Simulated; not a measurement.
Reaction (formal exchange of groups at a B–C bond): `N[SiH2]CBCl` + `[SbH3]` → `Cl[BH][SbH2]` + `C[SiH2]N`

Computed with an electronic-structure code on PBE0-D4/def2-TZVP structures; ΔE is electronic, products minus reactants. CCSD(T)/CBS is the MP2 limit (def2-TZVPP, def2-QZVPP) plus CCSD(T) − MP2 in def2-TZVPP, frozen cores. Functionals use def2-TZVPP. B3LYP here is the variant with VWN-RPA as its local correlation; programs differ in this. Elements past krypton have def2 core potentials. For Sb outer-core shells are correlated without core-valence functions, which leaves a few kJ/mol of doubt a bond. Each species was taken in one conformer, which may not be the lowest.

| level | ΔE (kJ/mol) | difference from CCSD(T)/CBS |
| --- | --- | --- |
| PBE-D4 | 22.6 | 4.4 |
| r2SCAN-D4 | 25.6 | 7.4 |
| PBE0-D4 | 23.9 | 5.7 |
| B3LYP-D4 | 25.5 | 7.3 |
| ωB97X-V | 25.6 | 7.4 |
| ωB97M-V | 27.8 | 9.6 |
| B2PLYP | 21.4 | 3.2 |
| PBE | 20.0 | 1.8 |
| r2SCAN | 24.6 | 6.4 |
| PBE0 | 21.5 | 3.3 |
| B3LYP | 21.7 | 3.5 |
| HF/def2-TZVPP | 23.4 | 5.2 |
| MP2/def2-TZVPP | 20.9 | 2.7 |
| SCS-MP2/def2-TZVPP | 21.5 | 3.3 |
| CCSD/def2-TZVPP | 23.7 | 5.5 |
| CCSD(T)/def2-TZVPP | 23.3 | 5.1 |
| HF/def2-QZVPP | 23.2 | 5.0 |
| MP2/def2-QZVPP | 17.9 | -0.3 |
| SCS-MP2/def2-QZVPP | 18.6 | 0.4 |
| HF/CBS(def2) | 23.2 | 5.0 |
| MP2/CBS(def2) | 15.8 | -2.4 |
| CCSD/CBS(def2) | 18.6 | 0.4 |
| CCSD(T)/CBS | 18.2 | 0 |

Largest T1 diagnostic among the species: 0.015.

The D4 term adds +3.8 kJ/mol with B3LYP and +2.4 kJ/mol with PBE0; it sums over pairs of atoms, weighted by their polarisabilities, and B3LYP, whose exchange is more repulsive, gets the larger term.

CCSD(T)/CBS has its own doubt, a few kJ/mol and more with outer-core shells, so smaller differences from it don't rank the levels.

Wall times of runs on species here (4 to 12 atoms): PBE-D4/def2-TZVPP single point (4 runs), 0.4 to 2.6 s each on 2 to 4 threads; wB97X-V/def2-TZVPP single point (4 runs), 1.1 to 8 s each on 2 to 4 threads; B97M-V/def2-TZVPP single point (3 runs), 7 to 75 s each on 2 threads; PBE0-D4/def2-TZVP vibrational analysis (3 runs), 3.5 to 96 s each on 2 threads. They ran on Arm Neoverse V2 or Intel Xeon Platinum 8488C (where recorded). Some hosts were shared, so the times are rough. The program was a development build.
